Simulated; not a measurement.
Consider the formal exchange of groups at a C–F bond: `CB(Cl)CF` + BH₃ → `BCB(C)Cl` + H–F.

Gas-phase electronic energies from the program, PBE0-D4/def2-TZVP geometries. CCSD(T)/CBS is the MP2 limit (def2-TZVPP, def2-QZVPP) plus CCSD(T) − MP2 in def2-TZVPP, frozen cores. This one scheme is used for every species. Functionals use def2-TZVPP. Each species was taken in one conformer, which may not be the lowest.

```json
{"level": "r2SCAN-D4", "ΔE (kcal/mol)": "-28.8"}
{"level": "PBE0-D4", "ΔE (kcal/mol)": "-29.9"}
{"level": "ωB97M-V", "ΔE (kcal/mol)": "-28.0"}
{"level": "CCSD(T)/def2-TZVPP", "ΔE (kcal/mol)": "-29.4"}
```

(1) What does CCSD(T)/CBS give? (Estimate.)

Largest T1 diagnostic among the species: 0.011.

Answers

(1) The calculation gave: -30.5 kcal/mol. The listed levels differ from it by 1.7, 0.6, 2.5, 1.1 kcal/mol.

In def2-TZVPP, CCSD(T) changes the Hartree–Fock value by −8.0 kcal/mol (the triples alone add −0.9 kcal/mol) and MP2 changes it by −10.9 kcal/mol. The D4 term adds −1.7 kcal/mol with B3LYP and −0.9 kcal/mol with PBE0; it sums over pairs of atoms, weighted by their polarisabilities, and B3LYP, whose exchange is more repulsive, gets the larger term.

B3LYP here is the variant with VWN-RPA as its local correlation; programs differ in this.

CCSD(T)/CBS has its own doubt, a few kJ/mol and more with outer-core shells, so smaller differences from it don't rank the levels.

Wall-clock times of runs on species here (2 to 12 atoms): B97M-V/def2-TZVPP single point (3 runs), 0.45 to 5.5 s each; CCSD(T)/def2-TZVPP single point (4 runs), 0.25 s to 2.7 min each. They ran on 2 to 4 threads of Arm Neoverse V1 or Intel Xeon Platinum 8488C (where recorded). Some hosts were shared, so the times are rough. The program was a development build.
